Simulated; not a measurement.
The gradient vanishes at this geometry of H5Mo (charge +1), reached from a start meant as [MoH5]+ (point group C2v).

```xyz
6

Mo     0.0000     0.0000     0.3425
H      0.0000     0.0000     2.0169
H      1.4720     0.9190    -0.5898
H      0.9190     1.4720    -0.5898
H     -1.4720    -0.9190    -0.5898
H     -0.9190    -1.4720    -0.5898
```
Charge +1, spin multiplicity 1 (only the closed-shell singlet is followed here; higher spin states may lie lower). Four of the hydrogens have paired up (H3–H4 and H5–H6), so this structure is the bis(dihydrogen) hydride [MoH(H2)2]+, not a pentahydride.

**Question.** Is this stationary point a minimum or a saddle point for Hartree-Fock/def2-TZVP with def2 ECPs, restricted as run? Give the evidence from the Hessian.

**Answer.** First-order saddle, 1066i cm⁻¹. Modes (cm⁻¹): 1066i, 233, 484, 707, 754, 796, 841, 1401, 1414, 2020, 3819, 3833. The lowest imaginary mode moves mainly H2, H3, H4, H5, H6. Stepping along it and relaxing lowers the energy by 11.0 kcal/mol: the bonds are kept, in a shape with five H atoms on Mo and largest H–Mo–H angles of 120° and 115°; the two H2 units (H3–H4 and H5–H6, both 0.77 Å) still sit side-on at Mo1 (that point against this one: sorted bond angles differing by up to 34°; H–H–Mo–H torsions 31/48/94° against 84/96°), and the point group is then Cs (minimum).
